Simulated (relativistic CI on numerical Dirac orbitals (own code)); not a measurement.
# Line list: Electric-dipole lines, Sg⁵³⁺

Calculated at this level of theory: Dirac-Coulomb-Breit CI, orbitals from a KLI potential per configuration, a model potential for QED, unscaled Slater integrals (own radial code, finite nucleus).

CI space (outside the closed core [Ar] 3d10): 4s²4p⁶4d¹⁰4f⁷, 4s²4p⁶4d⁹4f⁸, 4s²4p⁶4d¹⁰4f⁶5s, 4s²4p⁵4d¹⁰4f⁸, 4s²4p⁶4d¹⁰4f⁵5s², 4s²4p⁶4d¹⁰4f⁶5p, 4s4p⁶4d¹⁰4f⁸, 4s²4p⁶4d¹⁰4f⁶6s, 4p⁶4d¹⁰4f⁹, 4p⁶4d¹⁰4f⁷5s². Levels of other configurations are missing.

| λ vac (nm) | Lower | Upper | A (s⁻¹) | gf | Branching (%) |
| --- | --- | --- | --- | --- | --- |
| 2.6623 | 4s²4p⁶4d¹⁰4f⁷ ⁴D°7/2 [1] | 4s²4p⁶4d⁹4f⁸ ⁴F9/2 [397] | 5.71e+10 | 6.07e-02 | 12.0 |
| 2.6984 | 4s²4p⁶4d¹⁰4f⁷ ⁴D°7/2 [1] | 4s²4p⁶4d⁹4f⁸ ⁴G9/2 [366] | 4.73e+11 | 5.16e-01 | 90.6 |
| 2.7024 | 4s²4p⁶4d¹⁰4f⁷ ⁴D°7/2 [1] | 4s²4p⁶4d⁹4f⁸ ⁴F9/2 [364] | 2.99e+12 | 3.27e+00 | 99.5 |
| 2.7145 | 4s²4p⁶4d¹⁰4f⁷ ⁴D°7/2 [1] | 4s²4p⁶4d⁹4f⁸ ⁴H9/2 [358] | 3.65e+11 | 4.04e-01 | 81.7 |
| 2.7951 | 4s²4p⁶4d¹⁰4f⁷ ⁶P°7/2 [2] | 4s²4p⁶4d⁹4f⁸ ⁴F9/2 [397] | 2.36e+11 | 2.76e-01 | 49.7 |
| 2.8256 | 4s²4p⁶4d¹⁰4f⁷ ⁶P°7/2 [2] | 4s²4p⁶4d⁹4f⁸ ⁴F9/2 [375] | 4.03e+10 | 4.82e-02 | 50.6 |
| 2.8424 | 4s²4p⁶4d¹⁰4f⁷ ⁴H°9/2 [3] | 4s²4p⁶4d⁹4f⁸ ⁴F9/2 [397] | 4.57e+10 | 5.53e-02 | 9.6 |
| 2.8526 | 4s²4p⁶4d¹⁰4f⁷ ⁶P°7/2 [2] | 4s²4p⁶4d⁹4f⁸ ⁴H9/2 [358] | 6.71e+10 | 8.19e-02 | 15.0 |
| 2.8565 | 4s²4p⁶4d¹⁰4f⁷ ⁴H°9/2 [3] | 4s²4p⁶4d⁹4f⁸ ⁶G11/2 [386] | 4.75e+10 | 6.97e-02 | 52.6 |
| 2.8671 | 4s²4p⁶4d¹⁰4f⁷ ⁴H°9/2 [3] | 4s²4p⁶4d⁹4f⁸ ⁶G11/2 [381] | 6.74e+10 | 9.96e-02 | 67.4 |
| 2.8711 | 4s²4p⁶4d¹⁰4f⁷ ⁶P°7/2 [2] | 4s²4p⁶4d⁹4f⁸ ⁴G9/2 [352] | 6.36e+10 | 7.86e-02 | 60.5 |
| 2.8715 | 4s²4p⁶4d¹⁰4f⁷ ⁴D°7/2 [1] | 4s²4p⁶4d⁹4f⁸ ⁴F9/2 [334] | 1.43e+11 | 1.76e-01 | 90.3 |
| 2.8716 | 4s²4p⁶4d¹⁰4f⁷ ⁴H°9/2 [3] | 4s²4p⁶4d⁹4f⁸ ⁴G11/2 [377] | 2.96e+10 | 4.39e-02 | 56.3 |
| 2.8722 | 4s²4p⁶4d¹⁰4f⁷ ⁴K°17/2 [5] | 4s²4p⁶4d⁹4f⁸ ⁴L19/2 [383] | 3.12e+10 | 7.71e-02 | 78.2 |
| 2.8738 | 4s²4p⁶4d¹⁰4f⁷ ⁴D°7/2 [7] | 4s²4p⁶4d⁹4f⁸ ⁴F9/2 [397] | 9.48e+10 | 1.17e-01 | 20.0 |
| 2.8795 | 4s²4p⁶4d¹⁰4f⁷ ⁴F°5/2 [4] | 4s²4p⁶4d⁹4f⁸ ⁴F7/2 [368] | 5.10e+10 | 5.07e-02 | 38.7 |
| 2.8904 | 4s²4p⁶4d¹⁰4f⁷ ⁴K°17/2 [5] | 4s²4p⁶4d⁹4f⁸ ⁴L19/2 [369] | 3.02e+10 | 7.58e-02 | 57.9 |
| 2.8958 | 4s²4p⁶4d¹⁰4f⁷ ²I°13/2 [8] | 4s²4p⁶4d⁹4f⁸ ⁴I15/2 [384] | 4.20e+10 | 8.44e-02 | 55.2 |
| 2.8962 | 4s²4p⁶4d¹⁰4f⁷ ⁴H°9/2 [3] | 4s²4p⁶4d⁹4f⁸ ⁶F11/2 [361] | 4.25e+10 | 6.41e-02 | 69.7 |
| 2.9213 | 4s²4p⁶4d¹⁰4f⁷ ⁴H°11/2 [12] | 4s²4p⁶4d⁹4f⁸ ²I13/2 [395] | 5.91e+10 | 1.06e-01 | 65.4 |

Terms are leading LS components. Brackets give the number of a level in order of energy, since labels repeat. The list gives strong lines, with weight on those to low levels, without lines whose two gauges differ by over a factor of 2.5, among the lowest 400 of 8893 levels, so that lines to higher ones, which can be the strongest, are missing. Levels whose partners in the same complex of configurations lie outside the list can be far off, and so can their lines. Rates are taken at the computed energies, electric ones in the length gauge.

At this charge energies of transitions that change n are usually good to better than 1 %, and those within a shell (Δn = 0) to a few per cent.

LS names give the leading component of a level, which can be under half, so a name can repeat, a term be missing and a line seem to break the LS rules.

Timing: the run behind this took 21 s of wall time on one thread (processor not recorded).
